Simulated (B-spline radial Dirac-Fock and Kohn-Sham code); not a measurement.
## Run log: Po³⁺

ΔSCF core binding energies without Breit or QED terms, calculated with a radial atomic solver. Keys: rel is the Hamiltonian (dirac, or spin-free x2c and nr, where L3 and M5 stand for the whole 2p and 3d shells), method is hf or an exchange,correlation pair (spin-unpolarised, also for the hole states), nuc the nuclear model, radius_factor scales its radius, rmax is the box in bohr, h the logarithmic mesh step, order the B-spline order, points the quadrature points per cell, c_factor scales the speed of light, and damp, ndamp, maxit and tol steer the iteration. The run stops when the commutator error falls below 10·tol·max(1, Z/10), or the numerical noise floor, and the energy has settled to about 1e-8 Ha; the virial ratio is −V/T.

Input (task.json):

```json
{"items": [{"Z": 84, "q": 3, "cfg": [[1, 0, 2], [2, 0, 2], [2, 1, 6], [3, 0, 2], [3, 1, 6], [3, 2, 10], [4, 0, 2], [4, 1, 6], [4, 2, 10], [4, 3, 14], [5, 0, 2], [5, 1, 6], [5, 2, 10], [6, 0, 2], [6, 1, 1]], "A": 209, "rrms": 5.5628, "do": "settings", "holes": ["K", "L3", "M5"],
  "settings": [{"rel": "dirac", "method": "hf", "nuc": "fermi", "radius_factor": 1.0, "rmax": 45.0, "h": 0.3, "order": 9, "points": 10, "c_factor": 1.0, "maxit": 60, "damp": 0.5, "ndamp": 3, "tol": 1e-08}]}]}
```

Command: `python xray2_run.py task.json out`

Ground-state iterations:

```
iter   energy (Ha)        error
   1   -22227.42036271  2.41e+00
   2   -22228.97248342  1.01e-01
   3   -22229.03456764  3.97e-02
   4   -22229.04179550  1.80e-02
   5   -22229.04309662  3.01e-03
   6   -22229.04317733  4.44e-04
   7   -22229.04317898  7.13e-05
   8   -22229.04317904  2.93e-05
   9   -22229.04317905  2.58e-06
  10   -22229.04317905  1.71e-07
```

The ground state converged in 10 iterations, with total energy -22229.04318 Ha, virial ratio 1.85258 and highest orbital energy -33.36 eV. ΔSCF binding energies: K (1s) 93670.3 eV, L3 (2p3/2) 13891.3 eV, M5 (3d5/2) 2723.3 eV.
